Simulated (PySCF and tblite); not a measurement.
# Conformer ensemble of C7H8FN, numbered as in [NH2:1][CH2:2][c:3]1[cH:4][cH:5][cH:6][c:7]([F:8])[cH:9]1

The ensemble was built from 90 distance-geometry starts (ETKDG, MMFF94s, GFN2-xTB) and rests on GFN2-xTB geometries. Weights use PBE0-D3(BJ)/pcSseg-1 energies plus GFN2-xTB zero-point and thermal terms (modes under about 100 cm⁻¹ blended into free rotors). Symmetry numbers and mirror images are counted. Conformers within 3 kcal/mol (GFN2-xTB free energy) were kept, 10 at most. GIAO shieldings: PBE0/pcSseg-1. Shifts are against TMS (¹H), TMS (¹³C), CFCl3 (¹⁹F), NH3 (¹⁵N) at the same level. Programs: PySCF with density fitting and tblite.

Torsions listed: H1–N1–C2–C3, N1–C2–C3–C4. Of a mirror pair one member is shown.

```
conformer         shape   symmetry  E(GFN2) kcal/mol  E(DFT) kcal/mol  G(298.15 K) kcal/mol  weight %  dipole D
        1  -178°, -150°  C1 (pair)              1.19             0.00                  0.00      48.2      2.98
        2    -63°, -33°  C1 (pair)              1.17             0.17                  0.19      34.8      2.09
        3     59°, -88°  C1 (pair)              0.00             0.46                  0.62      17.0      1.41
```

Weights (%) against temperature:

```json
{"T (K)": "200", "1": "54.9", "2": "34.0", "3": "11.2", "S(mix) cal/mol/K": "3.25"}
{"T (K)": "250", "1": "50.9", "2": "34.6", "3": "14.5", "S(mix) cal/mol/K": "3.35"}
{"T (K)": "298.15", "1": "48.2", "2": "34.8", "3": "17.0", "S(mix) cal/mol/K": "3.40"}
{"T (K)": "350", "1": "46.1", "2": "34.9", "3": "19.0", "S(mix) cal/mol/K": "3.44"}
{"T (K)": "400", "1": "44.5", "2": "34.9", "3": "20.6", "S(mix) cal/mol/K": "3.47"}
```

Averaged shifts at 298.15 K. ¹H: 7.70 (H9, 1H), 7.60 (H5, 1H), 7.57 (H4, 1H), 7.21 (H6, 1H), 4.20 (H2, 2H) ppm. ¹³C: 173.5 (C7), 152.2 (C3), 135.4 (C5), 127.5 (C4), 119.7 (C9), 119.5 (C6), 51.6 (C2) ppm. ¹⁹F: -116.0 (F8) ppm. ¹⁵N: 42.5 (N1) ppm.

Coordinates of conformer 1 (Å):

```xyz
17

N     2.587    0.125    0.491
C     1.729    0.163   -0.683
C     0.277    0.063   -0.295
C    -0.652   -0.517   -1.150
C    -1.987   -0.595   -0.795
C    -2.419   -0.100    0.423
C    -1.483    0.472    1.265
F    -1.890    0.959    2.458
C    -0.147    0.566    0.928
H     3.558    0.230    0.223
H     2.487   -0.765    0.968
H     1.893    1.130   -1.174
H     1.957   -0.624   -1.423
H    -0.327   -0.912   -2.102
H    -2.698   -1.047   -1.470
H    -3.454   -0.154    0.723
H     0.562    1.018    1.602
```

Coordinates of conformer 2 (Å):

```xyz
17

N     2.432   -0.355    0.976
C     1.837   -0.051   -0.317
C     0.334   -0.007   -0.218
C    -0.334   -0.835    0.676
C    -1.714   -0.809    0.765
C    -2.455    0.040   -0.040
C    -1.777    0.855   -0.926
F    -2.483    1.693   -1.719
C    -0.399    0.850   -1.028
H     2.214    0.380    1.641
H     3.440   -0.415    0.894
H     2.197    0.894   -0.757
H     2.118   -0.861   -1.002
H     0.248   -1.493    1.301
H    -2.220   -1.456    1.465
H    -3.531    0.076    0.012
H     0.086    1.507   -1.734
```

H on N, O and S are left out: they exchange, and hydrogen bonds move them by several ppm. Unscaled ¹⁹F and ¹⁵N shifts at such levels can be off by tens of ppm; differences between conformers or isomers are more reliable. Shifts are unscaled: against experiment ¹³C can be off by 15 ppm or more and ¹H by 0.8 ppm.

Search and properties took 65 s on 1 thread of Intel Xeon 6975P-C (shared host) (rough), launched as `OMP_NUM_THREADS=1 python ens_run.py task.json out`.


¹⁵N shifts are against a computed isolated NH3 molecule, about 20 ppm from the liquid.